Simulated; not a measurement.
Neutral radon inside a hard spherical wall (all orbitals vanish at R), configuration held at [Rn] and not refilled when levels cross. Calculated with a radial shooting solver on a logarithmic mesh with Libxc functionals: scalar-relativistic Kohn-Sham, PBE, spin-polarised, spherical densities, finite nucleus; Fermi nuclear charge, rms radius 5.6915 fm. Eigenvalues in eV for spin up, with the zero of energy where the potential of the charges vanishes at infinity; a dash marks a level that is unbound or too diffuse for the functional's potential to be trusted. A positive occupied level is held by the wall or, in an anion where self-interaction has pushed it up, behind a barrier. The pressure on the wall is -dE/dV.

| R (bohr) | E (hartree) | kinetic (hartree) | e(5p) | e(5d) | e(6s) | e(6p) | e(7s, empty) | e(6d, empty) | pressure (GPa) |
|---|---|---|---|---|---|---|---|---|---|
| free | -23547.3841 | 26981.720 | -127.80 | -46.277 | -21.845 | -7.717 | - | - | 0 |
| 20 | -23547.3841 | 26981.720 | -127.80 | -46.277 | -21.845 | -7.717 | - | - | < 0.0001 |
| 8 | -23547.3827 | 26981.735 | -127.72 | -46.198 | -21.776 | -7.653 | 0.525 | 2.692 | 0.0741 |
| 6 | -23547.3576 | 26981.927 | -126.96 | -45.458 | -21.153 | -7.040 | 4.032 | 5.100 | 2.55 |
| 3 | -23544.2970 | 26995.952 | -107.28 | -26.910 | -3.690 | 15.450 | 74.585 | 44.006 | 1460 |
| 2 | -23522.9424 | 27077.147 | -59.648 | 19.778 | 68.279 | 108.25 | 294.34 | 168.99 | 34200 |
| 1.5 | -23456.6000 | 27293.823 | 19.864 | 110.86 | 253.23 | 325.54 | 721.44 | 418.82 | 273000 |

Run times: 7 timed runs behind this took 0.27 to 0.31 s of wall time each (median 0.28 s), on one thread (processor not recorded).
